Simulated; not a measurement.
One composition, many first guesses: H6O2Si2, drawn as O[SiH](O)[SiH3]. Multiplicity 1 throughout.

Each start was first relaxed at a cheaper level, as named. Atoms are numbered as in the pre-relaxed start A:

```xyz
10

O     -0.8228    -1.5923    -1.0863
Si    -0.1002    -0.7808     0.1678
O     -0.8512     1.0750    -0.1665
Si     2.1511    -0.2526     0.1440
H     -1.7629    -1.8140    -0.9916
H     -0.9560    -1.0076     1.3933
H      0.0341     1.4113    -0.4971
H      1.6585     0.7684    -0.9423
H     -0.9856     1.5221     0.6949
H      1.6348     0.6706     1.2840
```
Charge 0, spin multiplicity 1.

The numbers are results of frozen-core MP2/def2-TZVP, restricted, not measurements.

```tsv
	start	first stationary point	final structure	point group	ΔE (kcal/mol)
A	H9 moved onto O3; pre-relaxed with PBE/def2-TZVP	minimum	O[Si@H]([OH2+])[SiH2-]	C1	65.1
B	every atom displaced at random, sigma 0.10 A; pre-relaxed with PBE/def2-TZVP	minimum	same bonds	Cs	0.0
C	every atom displaced at random, sigma 0.20 A; pre-relaxed with PBE/def2-TZVP	minimum	same bonds	Cs	0.0
```

ΔE is the electronic energy of the final structure above the lowest one found. Bonds are judged by distance (1.2 times the sum of covalent radii, 1.32 for bridging hydrogen, 1.5 where pieces are held stiffly; atoms across a flat four-ring of two O, N, S or halogen bridges, and doubly bridged s-block atoms, are not joined). An optimiser finds the nearest stationary point, so a lower structure may exist.
